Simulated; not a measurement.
Question: These are the eigenvalues of the occupied orbitals of an atom or ion with whole-number occupations (Ry). Calculated with a radial shooting solver on a logarithmic mesh with Libxc functionals: non-relativistic Kohn-Sham, TPSS, spin-polarised, spherical densities, point nucleus; meta-GGA in the generalised Kohn-Sham scheme.

1s up: -9345.319
1s down: -9344.961
2s up: -2089.400
2s down: -2089.227
2p up: -2049.318
2p down: -2048.982
3s up: -867.4353
3s down: -866.4390
3p up: -851.3740
3p down: -850.3438

Which element is it, and in what charge state? The configuration may be excited. Open shells, if any, are filled with parallel spins first.

Answer: Z = 100, fermium, charge +83: Fm83+ in [Ne] 3s2 3p5. The list shows which subshells hold electrons but not how many an open one holds; the 1s level, -4672.7 hartree, gives Z - s = 96.7 by -(Z - s)^2/2, which with screening narrows Z to a few neighbours, and the depths of the outer levels then fix element, charge and occupations together.

Time and hardware: the run behind this took 0.08 s of wall time on one thread (processor not recorded).
